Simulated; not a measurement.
Gas-phase electronic energies from the program, PBE0-D4/def2-TZVP geometries. CCSD(T)/CBS adds triple-zeta CCSD(T) − MP2 to the extrapolated MP2 energy (def2 sets, frozen cores). This one scheme is used for every species. Functionals use def2-TZVPP. B3LYP here is the variant with VWN-RPA as its local correlation; programs differ in this. One conformer a species, not always the lowest.

Consider the substitution at a C–Si bond: `F[SiH2]C(F)S` + NH₃ → `NC(F)S` + `F[SiH3]`.

| level | ΔE (kcal/mol) | difference from CCSD(T)/CBS |
| --- | --- | --- |
| ωB97M-V | 7.6 | -0.7 |
| B2PLYP | 6.7 | -1.6 |
| PBE0 | 6.5 | -1.8 |
| B3LYP | 6.2 | -2.1 |
| MP2/def2-TZVPP | 7.6 | -0.7 |
| CCSD/def2-TZVPP | 6.8 | -1.5 |
| MP2/def2-QZVPP | 8.3 | 0.0 |
| SCS-MP2/def2-QZVPP | 7.4 | -0.9 |
| HF/CBS(def2) | 3.5 | -4.8 |
| MP2/CBS(def2) | 8.7 | 0.4 |
| CCSD(T)/CBS | 8.3 | 0 |

Largest T1 diagnostic among the species: 0.012.

In def2-TZVPP, CCSD(T) changes the Hartree–Fock value by +3.8 kcal/mol (the triples alone add +0.4 kcal/mol) and MP2 changes it by +4.2 kcal/mol. The D4 term adds +1.2 kcal/mol with B3LYP and +0.7 kcal/mol with PBE0; it sums over pairs of atoms, weighted by their polarisabilities, and B3LYP, whose exchange is more repulsive, gets the larger term.

CCSD(T)/CBS has its own doubt, a few kJ/mol and more with outer-core shells, so smaller differences from it don't rank the levels.

Wall times of runs on species here (4 to 9 atoms): PBE0-D4/def2-TZVPP single point (4 runs), 0.46 to 2.8 s each; wB97M-V/def2-TZVPP single point (4 runs), 1.9 to 11 s each; PBE0-D4/def2-TZVP relaxation (4 runs), 2.4 to 29 s each; CCSD(T)/def2-TZVPP single point (4 runs), 1.4 s to 2 min each. They ran on 2 to 4 threads of various AMD EPYC and Arm Neoverse processors (where recorded). Some hosts were shared with other jobs. The program was a development build.
